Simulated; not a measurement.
Consider the formal exchange of groups at the Al–Si bond: `C[SiH]([AlH2])Cl` + `BNC` → `CN[BH][AlH2]` + `C[SiH2]Cl`.

Program: an electronic-structure code. Geometries: PBE0-D4/def2-TZVP. ΔE: electronic, gas phase. CBS: MP2 limit from def2 TZ/QZ plus the TZ coupled-cluster correction, frozen cores. DFT in def2-TZVPP. HSE06 is defined as in plane-wave codes. One conformer a species, not always the lowest.

```json
{"level": "PBE-D4", "ΔE (kJ/mol)": "30.7", "difference from CCSD(T)/CBS": "4.2"}
{"level": "PBE", "ΔE (kJ/mol)": "29.4", "difference from CCSD(T)/CBS": "2.9"}
{"level": "PBE0", "ΔE (kJ/mol)": "29.8", "difference from CCSD(T)/CBS": "3.3"}
{"level": "HSE06", "ΔE (kJ/mol)": "29.9", "difference from CCSD(T)/CBS": "3.4"}
{"level": "LC-ωPBE", "ΔE (kJ/mol)": "27.2", "difference from CCSD(T)/CBS": "0.7"}
{"level": "RPA@PBE/def2-TZVPP", "ΔE (kJ/mol)": "22.8", "difference from CCSD(T)/CBS": "-3.7"}
{"level": "HF/def2-SVP", "ΔE (kJ/mol)": "27.2", "difference from CCSD(T)/CBS": "0.7"}
{"level": "CCSD(T)/def2-SVP", "ΔE (kJ/mol)": "21.9", "difference from CCSD(T)/CBS": "-4.6"}
{"level": "HF/def2-QZVPP", "ΔE (kJ/mol)": "27.9", "difference from CCSD(T)/CBS": "1.4"}
{"level": "MP2/def2-QZVPP", "ΔE (kJ/mol)": "25.9", "difference from CCSD(T)/CBS": "-0.6"}
{"level": "CCSD(T)/CBS", "ΔE (kJ/mol)": "26.5", "difference from CCSD(T)/CBS": "0"}
```

Largest T1 diagnostic among the species: 0.014.

At CCSD(T), def2-SVP lies −4.6 kJ/mol from the extrapolated value and def2-TZVPP −1.3 kJ/mol. Leaving LDA and LC-ωPBE aside and taking each functional with its dispersion term where it has one, the values, not all of them listed here, spread over 6.7 kJ/mol, from ωB97M-V to HSE06-D4.

CCSD(T)/CBS has its own doubt, a few kJ/mol and more with outer-core shells, so smaller differences from it don't rank the levels.

Wall times of runs on species here (8 to 11 atoms): CCSD(T)/def2-SVP single point (4 runs), 0.6 to 4.1 s each; PBE0-D4/def2-TZVPP single point (4 runs), 0.85 to 5.5 s each; B97M-V/def2-TZVPP single point (4 runs), 2.5 to 15 s each; wB97M-V/def2-TZVPP single point (4 runs), 3 to 21 s each; MP2/def2-QZVPP single point (4 runs), 4.6 to 40 s each; CCSD(T)/def2-TZVPP single point (4 runs), 10 s to 8.4 min each. They ran on 2 to 4 threads of Arm Neoverse V1 or Arm Neoverse V2 (where recorded). Some hosts were shared, so the times are rough. The program was a development build.
